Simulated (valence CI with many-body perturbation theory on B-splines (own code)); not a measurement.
# Forbidden lines of Cm XLVII

Level of theory: valence CI with perturbative core correlation (CI+MBPT): four valence electrons over a frozen Dirac-Fock core [Kr] 4d10, a basis of 7 s, 7 p, 7 d, 7 f, 4 g, 2 h functions for each j, with the one-electron correlation potential Σ1, the two-electron term Σ2, the three-electron term Σ3, Breit, model QED; selected CI, second order for the rest, scaled by the run's own slope (own B-spline code, finite nucleus).

The last digits are not significant, and no measured levels were compared; by estimate large intervals hold to a few tenths of a per cent, small ones and those within an open d or f shell to about a per cent. Excitations out of the core, of the other parity, are not computed and may begin above about 264 eV (a cautious bound); beyond it only levels of the ground parity were kept, without lifetimes.

Lines 1 to 50 of 120 in falling wavelength, among levels below 2125.3 × 10³ cm⁻¹, chosen from the decays that carry over 1 % of a level's rate. Wavelengths and rates use the calculated energies. Electric multipoles are in the length gauge, E1 and E2 with the static RPA response of the core. S is in atomic units (e²a₀⁴ for E2 and M2, e²a₀⁶ for E3), for M1 in squared Bohr magnetons. Weak lines are less certain than strong ones. Lines between different terms over intervals too small for the method are left out, as are lines whose strength nearly cancels.

Levels are named by their leading jj configuration (3d3/2^4 stands for four electrons in 3d with j = 3/2), which in mixed levels can hold well under half, so a name can repeat and another be missing. Letters in brackets count levels of one name in rising energy.

```
λ vac (Å)                      Upper                      Lower  Type   A (s⁻¹)  S (a.u.)
    16300        (4f5/2^3 4f7/2) J=8        (4f5/2^3 4f7/2) J=7    M1  2.10e+00  5.72e+00
    10450        (4f5/2^3 4f7/2) J=7    (4f5/2^3 4f7/2) J=6 [a]    M1  1.48e+01  9.36e+00
     4372    (4f5/2^3 4f7/2) J=3 [a]    (4f5/2^3 4f7/2) J=4 [a]    M1  2.43e+02  5.26e+00
     3737    (4f5/2^3 4f7/2) J=3 [c]    (4f5/2^3 4f7/2) J=4 [c]    M1  2.93e+02  3.96e+00
     2663  (4f5/2^2 4f7/2^2) J=5 [b]  (4f5/2^2 4f7/2^2) J=4 [a]    M1  9.28e+02  7.15e+00
     2638    (4f5/2^3 4f7/2) J=2 [c]    (4f5/2^3 4f7/2) J=1 [b]    M1  9.38e+02  3.19e+00
     2485    (4f5/2^3 4f7/2) J=6 [a]    (4f5/2^3 4f7/2) J=5 [a]    M1  1.65e+03  1.22e+01
     2158  (4f5/2^2 4f7/2^2) J=8 [b]  (4f5/2^2 4f7/2^2) J=7 [a]    M1  8.52e+02  5.40e+00
     2081              (4f5/2^4) J=2              (4f5/2^4) J=4    E2  3.59e-02  6.25e-03
     2038    (4f5/2^3 4f7/2) J=5 [b]    (4f5/2^3 4f7/2) J=6 [a]    M1  2.99e+02  1.03e+00
     1809    (4f5/2^3 4f7/2) J=4 [b]    (4f5/2^3 4f7/2) J=3 [b]    M1  2.09e+03  4.13e+00
     1786    (4f5/2^3 4f7/2) J=5 [c]    (4f5/2^3 4f7/2) J=4 [b]    M1  1.88e+03  4.37e+00
     1671    (4f5/2^3 4f7/2) J=5 [b]    (4f5/2^3 4f7/2) J=4 [a]    M1  1.62e+03  3.07e+00
     1655  (4f5/2^2 4f7/2^2) J=5 [b]    (4f5/2^3 4f7/2) J=6 [b]    M1  5.26e+02  9.73e-01
     1618    (4f5/2^3 4f7/2) J=4 [c]    (4f5/2^3 4f7/2) J=5 [b]    M1  8.67e+02  1.22e+00
     1556    (4f5/2^3 4f7/2) J=4 [b]    (4f5/2^3 4f7/2) J=3 [a]    M1  4.71e+02  5.92e-01
     1494    (4f5/2^3 4f7/2) J=1 [b]    (4f5/2^3 4f7/2) J=2 [b]    M1  5.35e+02  1.98e-01
     1445  (4f5/2^2 4f7/2^2) J=7 [b]  (4f5/2^2 4f7/2^2) J=7 [a]    M1  3.72e+02  6.24e-01
     1405  (4f5/2^2 4f7/2^2) J=2 [b]    (4f5/2^3 4f7/2) J=1 [b]    M1  1.53e+03  7.87e-01
     1386    (4f5/2^3 4f7/2) J=6 [b]    (4f5/2^3 4f7/2) J=5 [b]    M1  5.42e+02  6.96e-01
     1247  (4f5/2^2 4f7/2^2) J=6 [b]  (4f5/2^2 4f7/2^2) J=6 [a]    M1  1.50e+03  1.40e+00
     1211  (4f5/2^2 4f7/2^2) J=0 [a]    (4f5/2^3 4f7/2) J=1 [b]    M1  2.18e+03  1.44e-01
     1201    (4f5/2^3 4f7/2) J=5 [c]    (4f5/2^3 4f7/2) J=5 [b]    M1  4.40e+02  3.11e-01
     1148    (4f5/2^3 4f7/2) J=4 [b]    (4f5/2^3 4f7/2) J=4 [a]    M1  5.93e+02  2.99e-01
     1120    (4f5/2^3 4f7/2) J=5 [b]    (4f5/2^3 4f7/2) J=5 [a]    M1  1.22e+03  6.96e-01
     1113    (4f5/2^3 4f7/2) J=4 [c]    (4f5/2^3 4f7/2) J=3 [b]    M1  9.58e+03  4.41e+00
     1013              (4f5/2^4) J=0              (4f5/2^4) J=2    E2  6.12e+00  5.84e-03
     1004  (4f5/2^2 4f7/2^2) J=4 [b]    (4f5/2^3 4f7/2) J=4 [b]    M1  3.60e+03  1.22e+00
    994.4  (4f5/2^2 4f7/2^2) J=5 [a]    (4f5/2^3 4f7/2) J=5 [b]    M1  1.18e+04  4.72e+00
    954.4  (4f5/2^2 4f7/2^2) J=6 [a]    (4f5/2^3 4f7/2) J=6 [a]    M1  9.02e+03  3.78e+00
    953.7    (4f5/2^3 4f7/2) J=2 [c]    (4f5/2^3 4f7/2) J=2 [b]    M1  6.76e+03  1.09e+00
    934.6    (4f5/2^3 4f7/2) J=3 [c]    (4f5/2^3 4f7/2) J=2 [b]    M1  9.04e+02  1.92e-01
    927.3    (4f5/2^3 4f7/2) J=1 [a]              (4f5/2^4) J=2    M1  2.66e+04  2.36e+00
    926.5    (4f5/2^3 4f7/2) J=1 [b]              (4f5/2^4) J=0    M1  3.42e+04  3.02e+00
    895.8    (4f5/2^3 4f7/2) J=6 [b]        (4f5/2^3 4f7/2) J=7    M1  8.26e+02  2.86e-01
    873.9    (4f5/2^3 4f7/2) J=2 [c]    (4f5/2^3 4f7/2) J=3 [b]    M1  1.20e+03  1.48e-01
    858.6  (4f5/2^2 4f7/2^2) J=7 [a]        (4f5/2^3 4f7/2) J=7    M1  2.31e+04  8.12e+00
    857.7    (4f5/2^3 4f7/2) J=3 [c]    (4f5/2^3 4f7/2) J=3 [b]    M1  3.49e+03  5.71e-01
    857.7    (4f5/2^3 4f7/2) J=4 [b]    (4f5/2^3 4f7/2) J=5 [a]    M1  4.71e+02  9.91e-02
    855.9    (4f5/2^3 4f7/2) J=5 [a]              (4f5/2^4) J=4    M1  6.11e+04  1.56e+01
    831.5    (4f5/2^3 4f7/2) J=2 [c]    (4f5/2^3 4f7/2) J=2 [a]    M1  3.16e+03  3.37e-01
    830.4  (4f5/2^2 4f7/2^2) J=3 [b]    (4f5/2^3 4f7/2) J=4 [b]    M1  1.35e+04  2.01e+00
    825.7  (4f5/2^2 4f7/2^2) J=2 [a]    (4f5/2^3 4f7/2) J=2 [b]    M1  1.63e+03  1.70e-01
    825.6    (4f5/2^3 4f7/2) J=3 [a]              (4f5/2^4) J=2    M1  3.74e+03  5.46e-01
    825.0    (4f5/2^3 4f7/2) J=6 [b]    (4f5/2^3 4f7/2) J=6 [a]    M1  2.20e+03  5.95e-01
    821.9    (4f5/2^3 4f7/2) J=4 [c]    (4f5/2^3 4f7/2) J=4 [a]    M1  3.13e+03  5.80e-01
    821.9  (4f5/2^2 4f7/2^2) J=8 [a]        (4f5/2^3 4f7/2) J=8    M1  3.71e+04  1.30e+01
    816.9    (4f5/2^3 4f7/2) J=3 [c]    (4f5/2^3 4f7/2) J=2 [a]    M1  6.67e+03  9.44e-01
    812.9  (4f5/2^2 4f7/2^2) J=4 [a]    (4f5/2^3 4f7/2) J=3 [b]    M1  3.71e+03  6.64e-01
    810.3    (4f5/2^3 4f7/2) J=2 [c]    (4f5/2^3 4f7/2) J=3 [a]    M1  2.50e+03  2.46e-01
```

Run time: the calculation behind this needed 2.6 min (wall time) on one thread of Intel Xeon at 2.3 GHz. The host was shared, so the time is rough.
